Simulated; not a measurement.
Isolated molecules relaxed with PBE0-D4/def2-TZVP; ΔE leaves out vibrations. CCSD(T)/CBS adds triple-zeta CCSD(T) − MP2 to the extrapolated MP2 energy (def2 sets, frozen cores). Functionals use def2-TZVPP. B3LYP here is the variant with VWN-RPA as its local correlation; programs differ in this.

Consider the isomerisation: `[SiH3][SiH]1CBC1` → `CB1[SiH2]C[SiH2]1`.

`[SiH3][SiH]1CBC1`:

Z-matrix (Å, degrees):
```
Si
C 1 1.927
B 1 2.182 2 43.8
Si 1 2.332 2 117.7 3 90.5
C 1 1.927 2 81.4 3 -26.3
H 1 1.487 2 112.6 3 -137.3
H 2 1.085 1 125.0 3 -119.2
H 2 1.094 1 100.3 3 115.5
H 3 1.199 1 126.8 2 109.6
H 4 1.488 1 110.5 2 72.2
H 4 1.488 1 110.5 2 -167.8
H 4 1.487 1 109.6 2 -47.8
H 5 1.094 1 100.3 2 -89.2
H 5 1.085 1 125.0 2 145.5
```

`CB1[SiH2]C[SiH2]1`:

```xyz
14

C    -0.786    0.422    2.191
B    -0.270    0.091    0.776
Si   -1.036   -0.417   -1.045
C     0.590    0.145   -1.852
Si    1.515   -0.038   -0.202
H    -1.813    0.789    2.246
H    -0.128    1.047    2.798
H    -0.794   -0.569    2.682
H    -2.294    0.164   -1.602
H    -1.150   -1.906   -1.124
H     0.518    1.206   -2.113
H     0.958   -0.401   -2.719
H     2.038   -1.432   -0.070
H     2.654    0.899    0.032
```

| level | ΔE (kJ/mol) | difference from CCSD(T)/CBS |
| --- | --- | --- |
| PBE-D4 | 48.3 | -1.4 |
| r2SCAN-D4 | 50.9 | 1.2 |
| PBE0-D4 | 48.3 | -1.4 |
| B3LYP-D4 | 47.3 | -2.4 |
| ωB97X-V | 47.4 | -2.3 |
| ωB97M-V | 51.0 | 1.3 |
| B2PLYP | 50.1 | 0.4 |
| PBE | 47.9 | -1.8 |
| r2SCAN | 50.8 | 1.1 |
| PBE0 | 47.9 | -1.8 |
| B3LYP | 46.7 | -3.0 |
| HF/def2-TZVPP | 40.9 | -8.8 |
| MP2/def2-TZVPP | 57.8 | 8.1 |
| SCS-MP2/def2-TZVPP | 53.3 | 3.6 |
| CCSD/def2-TZVPP | 47.3 | -2.4 |
| CCSD(T)/def2-TZVPP | 49.7 | 0.0 |
| HF/def2-QZVPP | 41.6 | -8.1 |
| MP2/def2-QZVPP | 58.0 | 8.3 |
| SCS-MP2/def2-QZVPP | 53.2 | 3.5 |
| HF/CBS(def2) | 41.7 | -8.0 |
| MP2/CBS(def2) | 57.7 | 8.0 |
| CCSD/CBS(def2) | 47.2 | -2.5 |
| CCSD(T)/CBS | 49.7 | 0 |

Largest T1 diagnostic among the species: 0.013.

In def2-TZVPP, CCSD(T) changes the Hartree–Fock value by +8.8 kJ/mol (the triples alone add +2.5 kJ/mol) and MP2 changes it by +16.9 kJ/mol.

CCSD(T)/CBS has its own doubt, a few kJ/mol and more with outer-core shells, so smaller differences from it don't rank the levels.

Wall-clock times of runs on species here (14 atoms): PBE-D4/def2-TZVPP single point (2 runs), 3.9 to 5 s each; r2SCAN-D4/def2-TZVPP single point (2 runs), 7 to 9 s each; B3LYP-D4/def2-TZVPP single point (2 runs), 8 to 11 s each; wB97M-V/def2-TZVPP single point (2 runs), 18 to 22 s each; MP2/def2-QZVPP single point (2 runs), 39 to 57 s each; CCSD(T)/def2-TZVPP single point (2 runs), 16 to 17 min each. They ran on 4 threads of Arm Neoverse V1. The hosts were shared, so the times are rough. The program was a development build.
